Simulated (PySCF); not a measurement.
Compound: C3H5F4NSi.
Numbering: `[CH2:1]=[C:2]([Si@@H:3]([NH2:4])[F:5])[C:6]([F:7])([F:8])[F:9]` (hydrogens: H10, H11 on C1; H12 on Si3; H13, H14 on N4)

Structure used (GFN2-xTB), in Å, numbered top down from 1:
```
atom  x, y, z in Å
C1    -1.5961   -0.1781    1.1188
C2    -0.7087   -0.0191    0.1494
Si3    0.8761   -1.0241   -0.0653
N4     2.1803    0.0134    0.3066
F5     0.8628   -2.1286    1.1046
C6    -0.9296    1.0070   -0.9074
F7    -2.0397    1.7422   -0.7600
F8    -1.0071    0.4528   -2.1358
F9     0.0927    1.8892   -0.9806
H10   -2.4929    0.4177    1.1947
H11   -1.4397   -0.9255    1.8765
H12    0.8528   -1.7907   -1.3023
H13    2.2603    0.9170   -0.1296
H14    3.0880   -0.3737    0.5082
```

Method: PySCF 2.14.0, density-fitted response routines, TDDFT B3LYP/def2-SVPD, vertical, gas phase, core orbitals frozen in the response.

Frontier orbitals with the atoms that hold most of them (Löwdin shares over 4%, at most four atoms; ? is withheld):

```tsv
orbital	ε (eV)	atoms
LUMO+2	0.26	Si3 21%, N4 16%, H14 16%, H13 12%
LUMO+1	0.09	Si3 35%, F5 11%, H12 10%, C1 9%
LUMO	-1.46	?
HOMO	?	?
HOMO-1	-8.68	C2 39%, C1 36%, Si3 5%
HOMO-2	-9.56	C2 25%, Si3 17%, C1 10%, N4 9%
HOMO-3	-10.68	F5 32%, Si3 19%, H12 17%, N4 12%
```

Give the leading atoms of the HOMO.

N4 (bonded to Si and 2 H) 64%; Si3 (bonded to C, F, N and H) 12%; H14 (bonded to N) 6%; H13 (bonded to N) 6%. By element: nitrogen 64%, hydrogen 12% or more, silicon 12%.

Which atoms hold the LUMO, and with what shares?

C1 (bonded to C and 2 H) 38%; C2 (bonded to 2 C and Si) 30%; Si3 (bonded to C, F, N and H) 6%; H10 (bonded to C) 6%. By element: carbon 68% or more, silicon 6%, hydrogen 6% or more.

What is the HOMO energy, and the HOMO–LUMO gap?

ε(HOMO) = -7.83 eV; the gap is 6.37 eV (0.2340 hartree).

The HOMO–LUMO gap is 6.37 eV. Where does the response calculation put the lowest singlet, and from which orbitals?

S1 is at 5.44 eV (f = 0.0022), 0.92 eV below the gap, made of HOMO→LUMO (98%). Without the coupling terms of the response equations the lowest excitation would equal the gap.

Give energy, strength and leading configuration of S1, S2, S3, S5 and S6, and follow the Löwdin shares of the leading atoms from the occupied to the empty orbital.

- S1 (5.44 eV, f 0.0022), HOMO→LUMO (98%): N4 64% → at most 6%, Si3 12% → 6%, C1 at most 6% → 38%, C2 at most 6% → 30%
- S2 (6.82 eV, f 0.021), HOMO-2→LUMO (87%): C2 25% → 30%, Si3 17% → 6%, C1 10% → 38%
- S3 (6.87 eV, f 0.0085), HOMO→LUMO+1 (86%): N4 64% → at most 10%, Si3 12% → 35%, F5 at most 6% → 11%
- S5 (7.31 eV, f 0.347), HOMO-1→LUMO (87%): C2 39% → 30%, C1 36% → 38%
- S6 (7.75 eV, f 0.0061), HOMO-1→LUMO+1 (89%): C2 39% → at most 10%, C1 36% → 9%, Si3 5% → 35%, F5 at most 4% → 11%

Löwdin shares depend on the basis, the more so with diffuse functions.

One conformer stands for the species.

The TDDFT B3LYP/def2-SVPD run behind this (14 atoms in its input) took 96 s of wall time on one thread of Arm Neoverse N1, with a peak memory of 0.89 GiB. The host was shared with other jobs, which can slow a run.
